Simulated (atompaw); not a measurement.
# Building the PAW (atompaw) potential for Th (PBEsol, scalar-relativistic).

atompaw 4.2.0.5 input, output lines left out:

```
Th 90
GGA-PBESOL scalarrelativistic loggrid 2001 logderivrange -5 5 251
7 7 6 5 0 0
7 0 1.75
7 1 0.25
6 2 2
5 3 0
0 0 0
c
c
c
c
c
v
v
c
c
c
c
v
v
c
c
c
v
c
v
3
3.00 2.80 2.50 2.15
n
n
y
0.1
n
y
0.35
n
bloechl besselshape
4 0 troulliermartins
```

All-electron outer shells of the reference configuration (PBEsol, scalar-relativistic, ld1.x):

```json
{"shell": "5p", "level (eV)": "-190.84", "outermost node (bohr)": "0.42", "outermost maximum (bohr)": "0.73"}
{"shell": "5d", "level (eV)": "-91.22", "outermost node (bohr)": "0.44", "outermost maximum (bohr)": "0.83"}
{"shell": "6s", "level (eV)": "-46.30", "outermost node (bohr)": "0.81", "outermost maximum (bohr)": "1.40"}
{"shell": "6p", "level (eV)": "-23.69", "outermost node (bohr)": "0.93", "outermost maximum (bohr)": "1.67"}
{"shell": "7s", "level (eV)": "-4.66", "outermost node (bohr)": "1.82", "outermost maximum (bohr)": "3.49"}
{"shell": "5f", "level (eV)": "-4.18", "outermost node (bohr)": "0.46", "outermost maximum (bohr)": "1.15"}
{"shell": "6d", "level (eV)": "-3.37", "outermost node (bohr)": "1.13", "outermost maximum (bohr)": "2.43"}
{"shell": "7p", "level (eV)": "-1.40", "outermost node (bohr)": "2.27", "outermost maximum (bohr)": "4.83"}
```

**Question.** Does the generator finish with these settings?

**Answer.** Yes, a potential is produced.

**Question.** Estimate the cutoffs (Ry, on a coarse ladder) from which the occupation-weighted sum of valence levels, in a spherical-Bessel basis at the reference potential, stays within 10 and 1 mRy of its value at 400 Ry.

**Answer.** 35 Ry and 45 Ry.

**Question.** Does the potential have ghost states?

**Answer.** No extra level below or beside the all-electron valence levels (s, p, d, f tested). The logarithmic derivative shows an extra or strongly shifted pseudo pole above the reference energy (s near 0.69 Ry).

**Question.** Is the overlap operator S = 1 + Σ q|β⟩⟨β| positive definite (Bessel basis up to 400 Ry)?

**Answer.** Barely: its lowest eigenvalue is 0.001 (d channel).

Run time: the atompaw run behind this took 10 s of wall time on one thread (processor not recorded).
